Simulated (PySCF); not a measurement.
B(vinyl)(OMe)(NH2) (C3H8BNO), SMILES C=CB(N)OC. Atoms are numbered in the order given.

```xyz
14

B     -0.4117    -0.0324     0.0000
C     -0.3720    -1.5992     0.0000
C      0.7728    -2.2924     0.0000
H     -1.3140    -2.1647     0.0000
H      0.8023    -3.3875     0.0000
H      1.7366    -1.7717     0.0000
O      0.7907     0.6295     0.0000
C      0.8626     2.0211     0.0000
H      0.3858     2.4631    -0.8952
H      1.9206     2.3227     0.0000
H      0.3858     2.4631     0.8952
N     -1.6429     0.6565     0.0000
H     -2.5257     0.1665     0.0000
H     -1.7389     1.6620     0.0000
```
Charge 0, spin multiplicity 1.

Geometry: PBE0-D3(BJ)/def2-SVP. The values are those of a single conformer.

All values below come from B3LYP/def2-TZVP (PySCF).

ESP charges are fitted to the potential on shells at 1.4 to 2.0 van der Waals radii. Atomic charges (e):

| atom | meta-Löwdin | Mulliken | IAO | ESP fit |
|---|---|---|---|---|
| B1 | 0.31 | 0.38 | ___ | 0.69 |
| C2 | -0.22 | -0.22 | ___ | -0.41 |
| C3 | -0.21 | -0.21 | ___ | -0.30 |
| H4 | 0.10 | 0.07 | 0.13 | 0.17 |
| H5 | 0.11 | 0.11 | 0.14 | 0.16 |
| H6 | 0.12 | 0.12 | 0.15 | 0.12 |
| O7 | -0.39 | -0.33 | -0.41 | -0.25 |
| C8 | -0.10 | -0.19 | -0.18 | -0.33 |
| H9 | 0.09 | 0.10 | 0.12 | 0.12 |
| H10 | 0.12 | 0.12 | 0.15 | 0.15 |
| H11 | 0.09 | 0.10 | 0.12 | 0.12 |
| N12 | -0.49 | -0.50 | ___ | -1.04 |
| H13 | 0.24 | 0.22 | ___ | 0.39 |
| H14 | 0.23 | 0.22 | ___ | 0.39 |

Task: Complete the blanks. (Estimate from the structure and the level; the computed values follow.)

Result: 
- B1, IAO: 0.39
- C2, IAO: -0.28
- C3, IAO: -0.26
- N12, IAO: -0.60
- H13, IAO: 0.28
- H14, IAO: 0.27

Task: Give the Mayer and Wiberg (Löwdin basis) orders of the bonds. (An estimate is asked for; the answer gives what the named calculation found.)

Result: 
```
bond     Mayer  Wiberg
-------  -----  ------
B1–C2     1.01    1.17
C2–C3     1.90    2.12
C2–H4     0.95    0.81
C3–H5     0.96    0.90
C3–H6     0.95    0.88
B1–O7     1.20    1.75
O7–C8     0.95    1.46
C8–H9     0.97    0.93
C8–H10    0.98    0.93
C8–H11    0.97    0.93
B1–N12    1.27    1.77
N12–H13   0.92    0.90
N12–H14   0.92    0.90
```
